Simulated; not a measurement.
Mulliken charges of `CCB(Cl)Br` from r2SCAN/def2-TZVPP (PBE0-D4/def2-TZVP geometry).

| atom | x (Å) | y (Å) | z (Å) | charge (e) |
| --- | --- | --- | --- | --- |
| C1 | -0.162 | -1.071 | 0.687 | -0.109 |
| C2 | 0.391 | 0.291 | 0.295 | -0.108 |
| B3 | -0.136 | 0.927 | -1.023 | 0.149 |
| Cl4 | -1.307 | 0.141 | -2.050 | -0.112 |
| Br5 | 0.513 | 2.649 | -1.569 | -0.076 |
| H6 | -1.245 | -1.037 | 0.818 | 0.047 |
| H7 | 0.047 | -1.821 | -0.079 | 0.047 |
| H8 | 0.278 | -1.418 | 1.624 | 0.046 |
| H9 | 0.218 | 1.028 | 1.091 | 0.058 |
| H10 | 1.486 | 0.259 | 0.210 | 0.058 |

**Question.** By hand: the dipole of these point charges (1 e Å = 4.8032 D).

**Answer.** Σ q r = (0.118, -0.119, 0.275) e Å, of length 0.322 e Å = 1.55 D.

**Question.** How does the dipole of the full density compare? (Best estimate.)

**Answer.** The calculation gave: (0.076, -0.175, 0.262) e Å, 1.56 D; the point charges give 0.99 times that, at 13° from its direction.

Point charges leave out the atoms' own dipoles, such as those of lone pairs, and Mulliken's split depends on the basis, so the close match here is no proof of good charges.

Wall times of runs on this molecule (10 atoms): PBE0-D4/def2-TZVPP single point, 4 s; PBE0-D4/def2-TZVP relaxation, 33 s; PBE0-D4/def2-TZVP vibrational analysis, 2.9 min. They ran on 4 threads (processor not recorded). The program was a development build.
